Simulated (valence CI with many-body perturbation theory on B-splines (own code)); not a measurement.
# Db XXIII: electric-dipole lines

Calculated by relativistic CI+MBPT: five valence electrons over a frozen Dirac-Fock core [Xe] 4f14 5d10, a basis of 7 s, 7 p, 7 d, 7 f, 4 g, 2 h functions for each j, with the one-electron correlation potential Σ1 (screened to all orders), the two-electron term Σ2, the three-electron term Σ3, Breit, model QED; selected single and double excitations, second order for the rest, scaled by the run's own slope (own B-spline code, finite nucleus).

No measured levels were compared; by estimate terms of the open shell hold to a few per cent of their energy, and close levels can change places; configurations with another count of f electrons can be misplaced by thousands of cm⁻¹. Among the levels kept, up to 1200 cm⁻¹ of a level comes from second order outside the variational space, and about a tenth of that is noise between levels of different J, which matters for small intervals. The start configuration was taken from a lighter ion of the sequence.

Lines 101 to 150 of 551 in falling wavelength, among levels below 33.498 eV, chosen from the strongest by gf and those to the six lowest levels. Wavelengths and rates use the calculated energies, so an error of 2000 cm⁻¹ moves a line at 86.88 nm by 1.7 % and its rate by three times that or more. Electric multipoles are in the length gauge, E1 and E2 with the static RPA response of the core. Weak lines are less certain than strong ones. Lines between different terms over intervals too small for the method are left out, as are lines whose strength nearly cancels. Where a level lies close to another of its J and parity, the split of strength between their lines is uncertain. The highest levels of a list are the least certain.

Levels are named by their leading jj configuration (3d3/2^4 stands for four electrons in 3d with j = 3/2), which in mixed levels can hold well under half, so a name can repeat and another be missing. Letters in brackets count levels of one name in rising energy.

```tsv
λ vac (nm)	Upper	Lower	A (s⁻¹)	S (a.u.)
86.88	(5f5/2^2 5f7/2^2 6s) J=19/2 [b]	(5f5/2 5f7/2^2 6s^2) J=17/2	1.20e+05	7.77e-04
86.87	(5f5/2^2 5f7/2^2 6s) J=13/2 [f]	(5f5/2 5f7/2^2 6s^2) J=13/2 [b]	1.04e+05	4.71e-04
86.60	(5f5/2^2 5f7/2^2 6s) J=11/2 [k]	(5f7/2^3 6s^2) J=9/2	3.54e+05	1.36e-03
86.58	(5f5/2 5f7/2^3 6s) J=15/2 [a]	(5f5/2 5f7/2^2 6s^2) J=13/2 [b]	9.55e+04	4.90e-04
86.27	(5f5/2^3 5f7/2 6s) J=7/2 [e]	(5f5/2^2 5f7/2 6s^2) J=9/2 [b]	2.49e+05	6.32e-04
86.21	(5f5/2 5f7/2^3 6s) J=3/2 [d]	(5f7/2^3 6s^2) J=5/2	3.29e+05	4.17e-04
86.16	(5f5/2^2 5f7/2^2 6s) J=13/2 [c]	(5f5/2 5f7/2^2 6s^2) J=11/2 [a]	2.96e+05	1.31e-03
86.11	(5f5/2 5f7/2^3 6s) J=7/2 [b]	(5f5/2 5f7/2^2 6s^2) J=7/2 [c]	2.05e+05	5.16e-04
86.01	(5f5/2^2 5f7/2^2 6s) J=17/2 [b]	(5f5/2 5f7/2^2 6s^2) J=15/2	8.55e+04	4.83e-04
85.90	(5f5/2 5f7/2^3 6s) J=5/2 [e]	(5f7/2^3 6s^2) J=5/2	5.64e+05	1.06e-03
85.83	(5f5/2^3 5f7/2 6s) J=11/2 [b]	(5f5/2^2 5f7/2 6s^2) J=9/2 [a]	7.06e+04	2.65e-04
85.64	(5f5/2^3 5f7/2 6s) J=7/2 [c]	(5f5/2^2 5f7/2 6s^2) J=5/2 [a]	3.88e+05	9.61e-04
85.60	(5f5/2^2 5f7/2^2 6s) J=11/2 [d]	(5f5/2 5f7/2^2 6s^2) J=9/2 [a]	1.86e+05	6.91e-04
85.43	(5f5/2^2 5f7/2^2 6s) J=9/2 [f]	(5f5/2 5f7/2^2 6s^2) J=7/2 [b]	1.56e+05	4.81e-04
85.25	(5f5/2^3 5f7/2 6s) J=9/2 [d]	(5f5/2^2 5f7/2 6s^2) J=7/2 [b]	1.38e+05	4.22e-04
85.09	(5f5/2^2 5f7/2^2 6s) J=15/2 [f]	(5f7/2^3 6s^2) J=15/2	9.04e+04	4.40e-04
84.99	(5f5/2 5f7/2^3 6s) J=5/2 [c]	(5f5/2 5f7/2^2 6s^2) J=7/2 [d]	4.12e+05	7.49e-04
84.57	(5f5/2^2 5f7/2^2 6s) J=9/2 [a]	(5f5/2^2 5f7/2 6s^2) J=9/2 [b]	2.32e+05	6.92e-04
84.25	(5f5/2^4 6s) J=9/2	(5f5/2^3 6s^2) J=9/2	3.82e+04	1.13e-04
84.19	(5f5/2 5f7/2^3 6s) J=13/2 [c]	(5f7/2^3 6s^2) J=11/2	1.05e+05	4.33e-04
83.54	(5f5/2^2 5f7/2^2 6s) J=11/2 [g]	(5f5/2 5f7/2^2 6s^2) J=9/2 [b]	2.81e+05	9.71e-04
83.40	(5f5/2^3 5f7/2 6s) J=7/2 [d]	(5f5/2^2 5f7/2 6s^2) J=5/2 [b]	2.47e+05	5.65e-04
83.33	(5f5/2 5f7/2^3 6s) J=9/2 [d]	(5f5/2 5f7/2^2 6s^2) J=9/2 [c]	1.33e+05	3.80e-04
82.92	(5f5/2^2 5f7/2^2 6s) J=15/2 [e]	(5f5/2 5f7/2^2 6s^2) J=17/2	1.84e+05	8.27e-04
82.88	(5f5/2^2 5f7/2^2 6s) J=9/2 [c]	(5f5/2 5f7/2^2 6s^2) J=9/2 [a]	2.29e+05	6.43e-04
82.57	(5f5/2^2 5f7/2^2 6s) J=5/2 [h]	(5f5/2 5f7/2^2 6s^2) J=3/2 [b]	5.13e+05	8.55e-04
82.55	(5f5/2^2 5f7/2^2 6s) J=5/2 [a]	(5f5/2^2 5f7/2 6s^2) J=5/2 [b]	3.49e+05	5.81e-04
82.55	(5f5/2 5f7/2^3 6s) J=11/2 [d]	(5f7/2^3 6s^2) J=11/2	2.42e+05	8.07e-04
82.50	(5f5/2^2 5f7/2^2 6s) J=17/2 [d]	(5f5/2 5f7/2^2 6s^2) J=17/2	1.07e+06	5.32e-03
82.32	(5f5/2^3 5f7/2 6s) J=9/2 [c]	(5f5/2^2 5f7/2 6s^2) J=7/2 [a]	1.92e+05	5.29e-04
81.84	(5f5/2 5f7/2^3 6s) J=13/2 [d]	(5f7/2^3 6s^2) J=11/2	3.42e+05	1.30e-03
81.52	(5f5/2^5) J=5/2	(5f5/2^4 6s) J=5/2	5.29e+05	8.49e-04
81.35	(5f5/2 5f7/2^3 6s) J=7/2 [a]	(5f5/2 5f7/2^2 6s^2) J=5/2 [b]	2.92e+05	6.22e-04
81.34	(5f5/2^2 5f7/2^2 6s) J=13/2 [h]	(5f7/2^3 6s^2) J=15/2	1.51e+05	5.62e-04
81.16	(5f5/2^2 5f7/2^2 6s) J=9/2 [l]	(5f7/2^3 6s^2) J=9/2	1.37e+05	3.62e-04
81.13	(5f5/2 5f7/2^3 6s) J=9/2 [d]	(5f5/2 5f7/2^2 6s^2) J=7/2 [d]	1.73e+05	4.55e-04
81.12	(5f5/2^3 5f7/2 6s) J=7/2 [c]	(5f5/2^2 5f7/2 6s^2) J=9/2 [a]	6.93e+04	1.46e-04
81.10	(5f5/2 5f7/2^3 6s) J=11/2 [c]	(5f5/2 5f7/2^2 6s^2) J=9/2 [c]	2.55e+05	8.05e-04
80.76	(5f5/2^2 5f7/2^2 6s) J=15/2 [a]	(5f5/2^2 5f7/2 6s^2) J=15/2	9.86e+04	4.10e-04
80.65	(5f5/2^3 5f7/2 6s) J=13/2 [c]	(5f5/2^2 5f7/2 6s^2) J=11/2 [b]	2.34e+05	8.47e-04
80.55	(5f5/2 5f7/2^3 6s) J=11/2 [d]	(5f5/2 5f7/2^2 6s^2) J=9/2 [c]	4.27e+05	1.32e-03
80.17	(5f5/2^2 5f7/2^2 6s) J=11/2 [f]	(5f5/2 5f7/2^2 6s^2) J=11/2 [a]	4.04e+05	1.23e-03
80.15	(5f5/2^2 5f7/2^2 6s) J=13/2 [d]	(5f5/2 5f7/2^2 6s^2) J=11/2 [a]	2.97e+05	1.06e-03
79.84	(5f5/2 5f7/2^3 6s) J=9/2 [b]	(5f7/2^3 6s^2) J=9/2	2.10e+05	5.26e-04
79.58	(5f5/2^2 5f7/2^2 6s) J=7/2 [a]	(5f5/2^2 5f7/2 6s^2) J=5/2 [b]	2.80e+05	5.57e-04
79.29	(5f5/2^3 5f7/2 6s) J=11/2 [c]	(5f5/2^2 5f7/2 6s^2) J=9/2 [a]	2.78e+05	8.19e-04
79.22	(5f5/2^2 5f7/2^2 6s) J=9/2 [e]	(5f5/2 5f7/2^2 6s^2) J=7/2 [a]	6.39e+05	1.57e-03
79.14	(5f5/2^5) J=5/2	(5f5/2^4 6s) J=3/2	6.83e+05	1.00e-03
79.06	(5f5/2^2 5f7/2^2 6s) J=9/2 [i]	(5f5/2 5f7/2^2 6s^2) J=11/2 [b]	4.50e+05	1.10e-03
79.06	(5f5/2^2 5f7/2^2 6s) J=11/2 [j]	(5f5/2 5f7/2^2 6s^2) J=11/2 [b]	2.50e+05	7.31e-04
```

The calculation behind this took 32 min of wall time on one thread of Intel Xeon at 2.3 GHz. The host was shared with other jobs.
